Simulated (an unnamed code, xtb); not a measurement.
## C3H4FGa: which of two structures lies lower

Structure X is a singlet given by its coordinates and structure Y is `[F][Ga]1[CH]=C[CH2]1`, a singlet. Both are isolated molecules in the gas phase, relaxed with B3LYP/6-31G*.

X (Å):

```xyz
9

C     1.0380    0.0148   -0.1040
C     1.1386   -1.1319    0.6938
C     1.5898    0.1745   -1.3808
F    -0.0256    0.8165    0.1695
Ga    0.3816   -1.8771   -1.4343
H     2.0795   -1.6778    0.6871
H     0.5587   -1.1899    1.6080
H     2.5697   -0.2575   -1.5719
H     1.3338    1.0548   -1.9594
```

Close contacts (Å): C1–C2 1.40, C1–C3 1.40, C1–F4 1.36, C1–Ga5 2.40, C2–Ga5 2.38, C3–Ga5 2.38, C2–H6 1.09, C2–H7 1.08, C3–H8 1.09, C3–H9 1.08.

Y (Å):

```tsv
atom	x (Å)	y (Å)	z (Å)
C	1.9111	0.6602	-0.5827
C	1.7625	-0.2594	0.3974
C	0.7409	-1.3537	0.1061
F	-0.3137	-0.2771	-3.1566
Ga	0.5503	-0.3102	-1.6244
H	2.5896	1.5079	-0.5522
H	2.3179	-0.2481	1.3404
H	1.1645	-2.3621	0.0522
H	-0.1120	-1.3677	0.7928
```

Q: Estimate E(Y) − E(X) at the level CCSD(T)/def2-SVP + ΔMP2/def2-TZVPP.

A: Calculated at CCSD(T)/def2-SVP + ΔMP2/def2-TZVPP: E(Y) − E(X) = −18.2 kcal/mol, so structure Y lies lower.

How the difference moves with the method:

```csv
level,geometry,E(Y) − E(X) (kcal/mol),departure from the last row (kcal/mol),"job, with rough time for the two"
B3LYP/6-31G*,B3LYP/6-31G*,−6.0,+12.2,"optimisation, 50 s"
HF/def2-SVP,B3LYP/6-31G*,−20.2,−2.0,part of the CCSD(T) run
MP2/def2-SVP,B3LYP/6-31G*,−22.7,−4.5,part of the CCSD(T) run
CCSD(T)/def2-SVP,B3LYP/6-31G*,−19.1,−0.8,single point
CCSD(T)/def2-SVP + ΔMP2/def2-TZVPP,B3LYP/6-31G*,−18.2,,"single point, 30 s"
```

None of the levels shown reverses the order. The largest departure from CCSD(T)/def2-SVP + ΔMP2/def2-TZVPP is that of B3LYP/6-31G*, 12.2 kcal/mol. Levels run at GFN2-xTB geometries aren't shown. The last row adds to CCSD(T) the change of the MP2 difference between the two basis sets, here +0.8 kcal/mol.

With harmonic frequencies from B3LYP/6-31G* (ideal gas, rigid rotor, one conformer each, 298.15 K, 1 atm): on the last row, ΔE + ΔZPE = −18.5, ΔH = −18.7, ΔG = −18.3 kcal/mol.

The correlated steps freeze 13 core orbitals; the filled d shell of Ga is correlated, in a basis made for valence electrons. Run with the unnamed code; the last row on 2 threads of Intel(R) Xeon(R) Platinum 8488C (Sapphire Rapids) on a shared host.
